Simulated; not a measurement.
An input meant for Si3C6F6, a cluster (charge 0, singlet).

```yaml
crystal:
  periodic: [true, true, true]
  atoms:
    - {symbol: F, position_ang: [-2.536590, -1.049440, 2.685531]}
    - {symbol: Si, position_ang: [-1.689904, -1.515732, 1.407751]}
    - {symbol: F, position_ang: [-2.038487, -3.053948, 1.125963]}
    - {symbol: C, position_ang: [0.092948, -1.259963, 1.648480]}
    - {symbol: C, position_ang: [1.229690, -0.827021, 1.455782]}
    - {symbol: Si, position_ang: [2.580487, 0.110346, 0.682136]}
    - {symbol: F, position_ang: [3.244286, 1.151571, 1.703052]}
    - {symbol: F, position_ang: [3.741838, -0.852947, 0.143261]}
    - {symbol: C, position_ang: [1.716768, 0.952986, -0.676476]}
    - {symbol: C, position_ang: [0.792945, 1.296989, -1.414678]}
    - {symbol: Si, position_ang: [-0.890529, 1.405416, -2.089955]}
    - {symbol: F, position_ang: [-1.453989, 2.904670, -2.047307]}
    - {symbol: F, position_ang: [-0.956916, 0.901907, -3.609529]}
    - {symbol: C, position_ang: [-1.809911, 0.306160, -0.972723]}
    - {symbol: C, position_ang: [-2.022628, -0.470984, -0.041298]}
basis:
  gaussian: {orbitals: aug-cc-pVDZ}
hamiltonian: {xc: {name: SVWN5}}
```

```sh
$ dft run in.yaml --threads 4 --pin off --events-out ev --progress --plain --max-ram 6963MiB
```

Shortened log:

```
Error: YAML parse error: error: line 2 column 3: crystal: missing field `lattice` (a structure is typed as `lattice` and `atoms`, a molecule's as `atoms` in Å alone, or read from a run's directory, `checkpoint`)
 --> <input>:2:3
  |
1 | crystal:
2 |   periodic: [true, true, true]
  |   ^ crystal: missing field `lattice` (a structure is typed as `lattice` and `atoms`, a molecule's as `atoms` in Å alone, or read from a run's directory, `checkpoint`)
3 |   atoms:
4 |     - {symbol: F, position_ang: [-2.536590, -1.049440, 2.685531]}
  |
```

Task: Something in this input is off. What?

Result: The species is marked periodic without a cell. The program refused the input.

Timing: the run behind this (15 atoms in its input) lasted 0.05 s of wall time on 4 threads of Arm Neoverse V1. The host was shared, so the time is rough. The program was a development build.
